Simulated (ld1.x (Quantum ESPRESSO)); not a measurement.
**rubidium (Rb): RRKJ pseudisation with PBEsol, scalar-relativistic reference atom.**

rubidium (Rb), norm-conserving RRKJ (Kleinman–Bylander form), made with ld1.x (Quantum ESPRESSO) 7.5 (PBEsol, scalar-relativistic). Core [Ar] 3d10 4s2, reference 4p6 5s1 5p0. Waves: 4p (bound): rc 2.10 bohr; 4d channel at 0.35 Ry: rc 2.55 bohr; 5s (bound): rc 3.30 bohr. Local part: the s channel. Core correction: Bessel-smoothed model core inside 1.30 bohr. rho0 = 0.01.

Results:

```
Cutoffs needed           : 25 Ry and 35 Ry (the cutoffs (Ry, on a coarse ladder) from which the occupation-weighted sum of valence levels, in a spherical-Bessel basis at the reference potential, stays within 10 and 1 mRy of its value at 400 Ry)
Ghost test               : no extra level below or beside the all-electron valence levels (p, d, s, f tested) (spherical-Bessel basis up to 400 Ry, 20 bohr box)
Largest excitation error : -190 meV (all-electron minus pseudo) for 4p5 5s1 5p0, out of 4 test configurations
```

Generation and tests took about 2 s on one core of a shared server CPU.
